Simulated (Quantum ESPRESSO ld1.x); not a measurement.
Species: Pa80+. Configuration: [Ne] 3s1.

All-electron calculation, scalar-relativistic Kohn-Sham, LDA (Slater exchange, VWN5 correlation), spin-polarised, spherical densities, point nucleus; open shells are filled with parallel spins first. Program: ld1.x of Quantum ESPRESSO 7.5.

Energy parts (eV):
| part | energy |
|---|---|
| total | -491910.2 |
| kinetic | 609177.9 |
| electron-nucleus | -1127310.4 |
| Hartree | 30902.6 |
| exchange-correlation | -4680.2 |

Orbitals (lengths in bohr, moments of r in powers of bohr; r(90%) holds 90 % of the orbital's charge):
| orbital | occ. | eigenvalue (eV) | r(90%) |
|---|---|---|---|
| 1s up | 1 | -121047 | 0.0256 |
| 1s down | 1 | -121039 | 0.0256 |
| 2s up | 1 | -28679.0 | 0.0896 |
| 2s down | 1 | -28672.1 | 0.0896 |
| 2p up | 3 | -25220.9 | 0.0868 |
| 2p down | 3 | -25214.5 | 0.0867 |
| 3s up | 1 | -11812.8 | 0.202 |
| 3s down | 0 | -11772.7 | 0.202 |

The highest occupied level is 3s up at -11812.8 eV. For comparison, the ionisation energy in NIST's Atomic Spectra Database is 11840 eV (theoretical). In exact Kohn-Sham theory the highest level is minus the ionisation energy, but local and semilocal functionals leave it too shallow, through self-interaction and a potential that decays too fast; potentials with the right tail come closer.

Beside tabulated values, note that scalar-relativistic runs lack spin-orbit coupling.

The calculation behind this took 0.57 s of wall time on one thread (processor not recorded).
